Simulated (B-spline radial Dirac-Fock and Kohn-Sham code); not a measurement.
Model: Dirac-Fock ΔSCF + Breit + QED. Program: a radial finite-basis atomic code. Free atoms and ions in their tabulated ground configurations, energies from the vacuum level.

Q: Order these levels by binding energy, lowest first.
A. Re⁶⁺ 4f7/2
B. Fe³⁺ 3p1/2
C. Lr⁷⁺ 6p1/2
D. At⁶⁺ 5p3/2
E. As⁴⁺ 3p3/2
F. Zr⁷⁺ 4s

A: B (110.3 eV), A (130.8 eV), C (147.3 eV), F (157.9 eV), D (196.7 eV), E (205.2 eV).

Values without a named source are computed, but for edge energies of neutral atoms, which are taken from tables.
